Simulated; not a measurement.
The numbers below are computed, except where a source is named.
Fe IV, 23 electrons, occupied as [Ne] 3s2 3p4 3d5 4f2 (not the ground configuration). Code: a radial shooting solver on a logarithmic mesh with Libxc functionals. Model: scalar-relativistic Kohn-Sham, LDA (Slater exchange, Perdew-Wang correlation), spin-polarised, spherical densities, finite nucleus; open shells are filled with parallel spins first; Fermi nuclear charge, rms radius 3.7377 fm.

Normalised radial functions P(r) = r R(r), r in bohr:

| r | 3p up | 4f up |
|---|---|---|
| 0.005071 | 0.0055 | 0.0000 |
| 0.00671 | 0.0093 | 0.0000 |
| 0.008808 | 0.0154 | 0.0000 |
| 0.01165 | 0.0257 | 0.0000 |
| 0.01542 | 0.0425 | 0.0000 |
| 0.02024 | 0.0682 | 0.0000 |
| 0.02678 | 0.1090 | 0.0000 |
| 0.03515 | 0.1675 | 0.0000 |
| 0.04651 | 0.2520 | 0.0000 |
| 0.06154 | 0.3616 | 0.0000 |
| 0.08077 | 0.4833 | 0.0001 |
| 0.1069 | 0.5970 | 0.0003 |
| 0.1403 | 0.6472 | 0.0007 |
| 0.1856 | 0.5682 | 0.0018 |
| 0.2456 | 0.2964 | 0.0044 |
| 0.3223 | -0.1511 | 0.0096 |
| 0.4265 | -0.6914 | 0.0206 |
| 0.5598 | -1.0964 | 0.0406 |
| 0.7407 | -1.2001 | 0.0771 |
| 0.9801 | -0.9639 | 0.1377 |
| 1.286 | -0.5765 | 0.2268 |
| 1.702 | -0.2376 | 0.3484 |
| 2.234 | -0.0658 | 0.4758 |
| 2.956 | -0.0101 | 0.5617 |
| 3.911 | -0.0008 | 0.5226 |
| 5.134 | 0.0000 | 0.3528 |
| 6.793 | 0.0000 | 0.1506 |
| 8.916 | 0.0000 | 0.0377 |
| 11.8 | 0.0000 | 0.0044 |

3p up: eigenvalue -128.51 eV, 1 radial node at r = 0.297 bohr, <r> = 0.808 bohr, 90 % of the charge inside 1.23 bohr. 4f up: eigenvalue -13.919 eV, 0 radial nodes, <r> = 3.59 bohr, 90 % of the charge inside 5.32 bohr.

Run time: the run behind this took 0.17 s on one thread (processor not recorded).
